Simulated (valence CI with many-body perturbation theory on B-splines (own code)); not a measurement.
# Sensitivity of CI+MBPT for Mt LXXVII

Calculated by valence CI with perturbative core correlation (CI+MBPT): five valence electrons over a frozen Dirac-Fock core [Ar] 3d10, radial functions for each j: 6 s, 6 p, 5 d, 3 f, 1 g, with the one-electron correlation potential Σ1 (screened to all orders), the two-electron term Σ2, the three-electron term Σ3, Breit, model QED; selected single and double excitations, second order for the rest, scaled by the run's own slope (own B-spline code, finite nucleus).

The last digits are not significant, and no measured levels were compared; by estimate large intervals hold to a few tenths of a per cent, small ones and those within an open d or f shell to about a per cent. Among the levels kept, up to 470 cm⁻¹ of a level comes from second order outside the variational space, and about a tenth of that is noise between levels of different J, which matters for small intervals.

The reference run has the lowest level (4s^2 4p1/2^2 4p3/2) J=3/2 and an ionisation energy of 6128.59 eV. Its largest variational space holds 10000 state functions.

Levels are named by their leading jj configuration (3d3/2^4 stands for four electrons in 3d with j = 3/2), which in mixed levels can hold well under half, so a name can repeat and another be missing. Letters in brackets count levels of one name in rising energy.

Changed runs:
A. core polarisation of operators on → off
B. cutoff of virtual states (hartree) 23762 → 364000
C. logarithmic knot step 0.27 → 0.4
D. cutoff of virtual states (hartree) 23762 → 1093.5 (bad on purpose)

Excitation energies of the reference run in cm⁻¹, and shifts in cm⁻¹:

```tsv
Level	Reference	A	B	C	D
(4s^2 4p1/2^2 4d3/2) J=3/2	2312000	0	+17	-13	-257
(4s^2 4p1/2^2 4d5/2) J=5/2	3619530	0	+18	-14	-541
(4s^2 4p1/2^2 4f5/2) J=5/2	6087230	0	+20	-14	-1376
(4s^2 4p1/2 4p3/2^2) J=3/2	6424980	0	+70	-4.2	-899
(4s^2 4p1/2 4p3/2^2) J=5/2	6498070	0	+70	-4.0	-907
(4s^2 4p1/2^2 4f7/2) J=7/2	6509430	0	+19	-16	-1455
(4s^2 4p1/2 4p3/2^2) J=1/2	6591420	0	+70	-4.0	-905
(4s 4p1/2^2 4p3/2^2) J=5/2	8073610	0	+53	-29	-359
(4s 4p1/2^2 4p3/2^2) J=1/2	8287130	0	+54	-28	-379
(4s 4p1/2^2 4p3/2^2) J=3/2	8299370	0	+55	-27	-409
(4s^2 4p1/2 4p3/2 4d3/2) J=5/2 [a]	8716940	0	+87	-17	-1146
(4s^2 4p1/2 4p3/2 4d3/2) J=3/2 [a]	8732130	0	+87	-18	-1133
Ionisation energy (eV)	6128.59	0	+0.0019	-0.0046	-0.23
```

No effect on these energies: A.

Time and hardware: 5 timed runs behind this needed 25 to 32 s of wall time each (median 28 s), on one thread of Arm Neoverse V2. The hosts were shared with other jobs.
